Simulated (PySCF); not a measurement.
# Spin states of AtCl

Unrestricted PBE0; PySCF, scalar-relativistic core potentials, basis sets At def2-SVP with ECP60, Cl def2-SVP. Outer shells of the fragments: At 5d10 6s2 6p5; Cl 3s2 3p5.

Followed along the bond (rough minima from three points):

```tsv
2Ms+1	unpaired	⟨S²⟩ at the start	R at minimum (Å)	Te (eV)
1	none	0.00	2.47	0.00
3	σ ↑, π ↑	2.00	none in the scan	≤ 1.36
```

Solutions found at the starting distance of 2.395 Å, counted from the lowest of them; the search is not exhaustive and high or unbound solutions are not listed, so other states can lie among these:

| 2Ms+1 | unpaired | term | E (eV) | ⟨S²⟩ | ⟨Lz²⟩ | μ (D) |
| --- | --- | --- | --- | --- | --- | --- |
| 1 | none | ¹Σ⁺ | 0.00 | 0.00 | 0.00 | -1.94 |
| 3 | σ ↑, π ↑ | ³Π | 1.88 | 2.00 | 1.00 | -1.71 |
| 1 | σ ↓, π ↑ | mixed | 2.13 | 1.00 | 1.00 | -1.63 |
| 3 | π ↑↑ | ³Σ⁻ | 4.73 | 2.00 | 0.00 | -1.07 |
| 3 | σ ↑↑ | ³Σ⁺ | 5.32 | 2.00 | 0.00 | 1.05 |
| 3 | π ↑↑ | mixed | 6.62 | 2.00 | 2.01 | 1.81 |

A term symbol is given only where ⟨S²⟩ and ⟨Lz²⟩ are close to those of a pure state; real π, δ and φ orbitals otherwise mix terms. A positive dipole means At(−)Cl(+).

These are scalar-relativistic numbers at best; spin–orbit coupling would shift them, the dissociation energy most. Counting both spins, an empty level lies below a filled one in some of these solutions, because spin and occupation are held.

The PySCF run behind this (2 atoms in its input) needed 4.6 s (wall time) on one thread (processor not recorded).
